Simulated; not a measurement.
Basis sets compared for Mg(OMe)2 (C₂H₆MgO₂). The state is a singlet with charge 0. Geometry r2SCAN-D4/def2-SVP. The program on 4 threads of Arm Neoverse V1 on a shared host; times are rough, and most runs start from earlier orbitals.

```xyz
11

Mg   -0.013   -0.005   -0.003
O    -0.178   -0.446    1.706
C    -0.296   -0.784    3.037
H    -1.251   -1.309    3.251
H    -0.266    0.106    3.698
H     0.520   -1.458    3.370
O     0.156    0.438   -1.710
C     0.299    0.786   -3.036
H    -0.663    0.737   -3.587
H     1.006    0.117   -3.569
H     0.684    1.819   -3.157
```

Binding counts from free atoms (Mg singlet, O triplet, C triplet, H doublet) in the same basis, without a counterpoise term.

| level | functions | energy (Eh) | HOMO (eV) | LUMO (eV) | binding per atom (eV) | wall time |
| --- | --- | --- | --- | --- | --- | --- |
| PBE-D4/def2-SVP | 104 | -429.7670 | -5.47 | -1.77 | 3.89 | 0.8 s |
| PBE-D4/def2-TZVP | 192 | -430.1044 | -5.58 | -1.88 | 3.84 | 1.5 s |
| r2SCAN-D4/def2-TZVP | 192 | -430.3481 | -5.86 | -1.35 | 3.79 | 2.9 s |
| PBE0-D4/def2-SVP | 104 | -429.8004 | -6.98 | -1.00 | 3.80 | 1 s |
| PBE0-D4/def2-TZVP (with forces) | 192 | -430.1335 | -7.07 | -1.10 | 3.76 | 2.9 s |

(1) Estimate the rows for PBE-D4/def2-TZVPD, r2SCAN-D4/def2-TZVPD, PBE0-D4/def2-TZVPD.

## Answers

(1) 
```tsv
level	functions	energy (Eh)	HOMO (eV)	LUMO (eV)	binding per atom (eV)	wall time
PBE-D4/def2-TZVPD	243	-430.1070	-5.60	-1.88	3.84	2.3 s
r2SCAN-D4/def2-TZVPD	243	-430.3501	-5.87	-1.35	3.79	4.5 s
PBE0-D4/def2-TZVPD	243	-430.1358	-7.08	-1.12	3.76	3 s
```
